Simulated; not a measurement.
Reactions of `C=NB(C)[SiH3]`.

Program: an electronic-structure code. Geometries: PBE0-D4/def2-TZVP. ΔE: electronic, gas phase. CBS: MP2 limit from def2 TZ/QZ plus the TZ coupled-cluster correction, frozen cores. Double bonds are as drawn, so ΔE can hold a change between cis and trans. DFT in def2-TZVPP. For Br, Ge outer-core shells are correlated without core-valence functions, which leaves a few kJ/mol of doubt a bond. Scalar relativity is left out up to krypton. Each species was taken in one conformer, which may not be the lowest.

```csv
reaction,PBE-D4 (eV),ωB97M-V (eV),CCSD(T)/CBS(def2) (eV)
`C=NB(C)[SiH3]` + `[NH2][ZnH]` → `C[NH][ZnH]` + `C=NB[SiH3]`,0.89,0.92,0.93
`C=NB(C)[SiH3]` + `[NH2][GeH3]` → `[SiH3][NH][GeH3]` + `C=NBC`,-0.43,-0.68,-0.65
`C=NB(C)[SiH3]` + `BrCBr` → `[SiH3]C(Br)Br` + `C=NBC`,0.09,-0.07,-0.07
`C=NB(C)[SiH3]` + `C#CBO` → `CB(O)[SiH3]` + `C#CBN=C`,0.17,0.14,0.16
`C=NB(C)[SiH3]` + `C=C[SiH](C)O` → `C=C[SiH](C)O[SiH3]` + `C=NBC`,-0.93,-1.22,-1.20
`C=NB(C)[SiH3]` + `B/C(C)=C/C` → `CB(C)[SiH3]` + `B/C(=C\C)N=C`,1.31,1.23,1.22
`C=NB(C)[SiH3]` + `FC1=C[SiH2]O1` → `[SiH3]C1=C[SiH2]O1` + `C=NB(C)F`,-1.48,-1.80,-1.87
`C=NB(C)[SiH3]` + `C=C=C(N)F` → `C=C=C(F)N[SiH3]` + `C=NBC`,-0.40,-0.63,-0.60
`C=NB(C)[SiH3]` + `COBF` → `COB(C)F` + `C=NB[SiH3]`,-0.07,-0.08,-0.06
`C=NB(C)[SiH3]` + `OC(F)F` → `FC(F)O[SiH3]` + `C=NBC`,-0.65,-0.94,-0.90
```

Largest T1 diagnostic: 0.017, for `C=NB[SiH3]`.

Wall-clock times of runs on species here: PBE0-D4/def2-TZVP vibrational analysis (22 runs), 24 s to 7.6 min each. They ran on 2 to 4 threads of various AMD EPYC, Arm Neoverse and Intel Xeon processors (where recorded), plus one NVIDIA H100 GPU for one of the runs. Some shared hosts and GPUs; development build.
